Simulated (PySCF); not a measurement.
**How methods differ on the ionisation energy of Sg⁶⁶⁺**

Sg⁶⁶⁺ [Kr] 4d4 (5D) → Sg⁶⁷⁺ [Kr] 4d3 (4F), as a difference of total energies. Computed with PySCF 2.14 in an uncontracted even-tempered set (17 s from 11 bohr⁻², ratio 2.5; 14 p from 15 bohr⁻², ratio 2.5; 8 d from 15 bohr⁻², ratio 2.5; 4 f from 63 bohr⁻², ratio 2.7; 3 g from 94 bohr⁻², ratio 2.7), with the spin-free X2C one-electron Hamiltonian (Gaussian nucleus). Correlated levels: outer shells: [Ar] 3d10 frozen; virtual orbitals above 40 to 60 times the deepest correlated orbital energy dropped. The calculations carry no spin-orbit coupling.

```tsv
method	ionisation energy (eV)
UHF	4689.8
LDA	4690.8
PBE	4690.7
PBE0	4691.0
r2SCAN	4690.6
revPBE	4690.7
M06	4691.1
MP2 (outer shells)	4689.8
SCS-MP2 (outer shells)	4689.5
```

Spin-orbit coupling is strong in these open shells (close to jj coupling). The scalar numbers leave it out and a first-order estimate fails, so it can dominate the gap to the real levels.

Breit and QED terms and the two-electron picture change are absent.

For comparison: 4750 ± 40 eV (theoretical estimate listed by NIST; NIST Atomic Spectra Database, ionization energies).
